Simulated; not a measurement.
The astatine anion At-, [Rn], held by a Watson sphere: a shell of charge +1 at radius R that stands for the Madelung well of a crystal (potential energy -1/R inside, -1/r outside, in hartree with lengths in bohr). All-electron calculation, scalar-relativistic Kohn-Sham, PBEsol, spin-polarised, spherical densities, finite nucleus; Fermi nuclear charge, rms radius of each element as measured or else 0.836 A^(1/3) + 0.57 fm. Program: a radial shooting solver on a logarithmic mesh with Libxc functionals. Response by self-consistent Sternheimer equations with the Hartree and adiabatic LDA kernel, the relativistic mass of each level held fixed and spin-orbit coupling left out. The sphere does not respond.

R (bohr) = 2.99: e(5d) (eV) -38.798; e(6s) (eV) -19.187; e(6p) (eV) -6.941; <r> 6p (bohr) 2.674; sum of <r^2> (bohr^2) 86.10; X-ray form factor at sin(theta)/lambda = 0.1 1/angstrom 80.693; alpha (bohr^3) 47.26
R (bohr) = 3.07: e(5d) (eV) -38.727; e(6s) (eV) -19.092; e(6p) (eV) -6.869; <r> 6p (bohr) 2.683; sum of <r^2> (bohr^2) 86.48; X-ray form factor at sin(theta)/lambda = 0.1 1/angstrom 80.679; alpha (bohr^3) 48.22
R (bohr) = 3.14: e(5d) (eV) -38.666; e(6s) (eV) -19.011; e(6p) (eV) -6.805; <r> 6p (bohr) 2.691; sum of <r^2> (bohr^2) 86.81; X-ray form factor at sin(theta)/lambda = 0.1 1/angstrom 80.667; alpha (bohr^3) 49.07
R (bohr) = 3.18: e(5d) (eV) -38.632; e(6s) (eV) -18.965; e(6p) (eV) -6.768; <r> 6p (bohr) 2.695; sum of <r^2> (bohr^2) 86.99; X-ray form factor at sin(theta)/lambda = 0.1 1/angstrom 80.660; alpha (bohr^3) 49.57
R (bohr) = 5.08: e(5d) (eV) -37.145; e(6s) (eV) -17.210; e(6p) (eV) -5.079; <r> 6p (bohr) 2.823; sum of <r^2> (bohr^2) 92.84; X-ray form factor at sin(theta)/lambda = 0.1 1/angstrom 80.489; alpha (bohr^3) 72.39
R (bohr) = 5.83: e(5d) (eV) -36.643; e(6s) (eV) -16.685; e(6p) (eV) -4.543; <r> 6p (bohr) 2.842; sum of <r^2> (bohr^2) 93.93; X-ray form factor at sin(theta)/lambda = 0.1 1/angstrom 80.468; alpha (bohr^3) 79.36
R (bohr) = 6.41: e(5d) (eV) -36.301; e(6s) (eV) -16.334; e(6p) (eV) -4.186; <r> 6p (bohr) 2.852; sum of <r^2> (bohr^2) 94.50; X-ray form factor at sin(theta)/lambda = 0.1 1/angstrom 80.459; alpha (bohr^3) 83.73

Run times: 7 timed runs behind this needed 0.44 to 0.54 s of wall time each (median 0.46 s), on one thread (processor not recorded).
